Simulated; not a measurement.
Results of a calculation; reference values are marked as such.
No2+, 100 electrons, occupied as [Rn] 5f14 (the NIST ground configuration). Level of theory: Dirac Kohn-Sham, PBE, spin-unpolarised, spherical densities, finite nucleus; Fermi nuclear charge, rms radius 5.9 fm (estimated from 0.836 A^(1/3) + 0.57 fm) (a radial shooting solver on a logarithmic mesh with Libxc functionals).

X-ray form factor f0, the Fourier transform of the density (f0(0) = 100):

sin(theta)/lambda (1/angstrom),f0 (electrons)
0.05,99.068
0.1,96.434
0.15,92.521
0.2,87.850
0.25,82.897
0.3,78.010
0.4,69.154
0.5,61.828
0.6,55.848
0.8,46.747
1,40.131
1.25,33.886
1.5,28.874
2,21.147

The calculation behind this took 0.3 s of wall time on one thread (processor not recorded).
